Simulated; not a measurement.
Fm II, configuration [Rn] 5f12 7s1. Calculated with a radial shooting solver on a logarithmic mesh with Libxc functionals: scalar-relativistic Kohn-Sham, PBE, spin-polarised, spherical densities, point nucleus; open shells are filled with parallel spins first (spin-orbit coupling, left out, can overturn this in heavy ions); hard spherical wall at 2.5 bohr. Some entries of the table are withheld. Estimate them.

orbital,occ.,eigenvalue (hartree),<r^2> (bohr^2),r(max) (bohr)
1s up,1,-5254.012,0.0002038,0.006887
1s down,1,-5254.008,0.0002038,0.006887
2s up,1,-1014.444,0.003013,0.04214
2s down,1,-1014.442,0.003013,0.04214
2p up,3,-812.8691,0.002845,0.03708
2p down,3,-812.8670,0.002845,0.03708
3s up,1,-262.0533,0.01936,0.1201
3s down,1,-262.0415,0.01936,0.1201
3p up,3,-207.2345,0.02161,0.1253
3p down,3,-207.2220,0.02161,0.1253
3d up,5,-166.1864,0.01815,0.1029
3d down,5,-166.1761,0.01815,0.1029
4s up,1,-69.23037,0.08783,0.2665
4s down,1,-69.22131,0.08784,0.2665
4p up,3,-51.42073,0.1054,0.2895
4p down,3,-51.41258,0.1054,0.2895
4d up,5,-35.78377,0.1140,0.2920
4d down,5,-35.77466,0.1140,0.2920
4f up,7,-19.96734,0.1079,0.2497
4f down,7,-19.95465,0.1079,0.2498
5s up,1,-15.28298,0.3595,0.5427
5s down,1,-15.24861,0.3590,0.5425
5p up,3,-9.60530,0.4681,0.6092
5p down,3,-9.56208,0.4673,0.6089
5d up,5,-4.29214,0.6405,0.6805
5d down,5,-4.24115,0.6395,0.6798
6s up,1,-1.65445,1.672,1.153
6s down,1,-1.60256,1.672,1.155
6p up,3,-0.27665,2.149,1.384
6p down,3,-0.22740,2.145,1.383
5f up,7,0.47520,1.253,0.8391
5f down,5,0.53030,1.253,0.8376
6d up,0,(1),2.567,1.626
6d down,0,(2),2.561,1.620
7s up,1,2.41483,2.756,1.895
7s down,0,2.48032,2.757,1.895
6f up,0,(3),2.587,1.833
6f down,0,(4),2.582,1.832
7p up,0,3.84119,(5),1.976
7p down,0,3.90279,(6),1.977

Answer. 
(1) 6d up eigenvalue (hartree): 1.23663
(2) 6d down eigenvalue (hartree): 1.28820
(3) 6f up eigenvalue (hartree): 3.23222
(4) 6f down eigenvalue (hartree): 3.29045
(5) 7p up <r^2> (bohr^2): 2.677
(6) 7p down <r^2> (bohr^2): 2.684

Run time: the calculation behind this took 0.4 s (wall time) on one thread of Intel Xeon Platinum 8488C. The host was shared with other jobs.
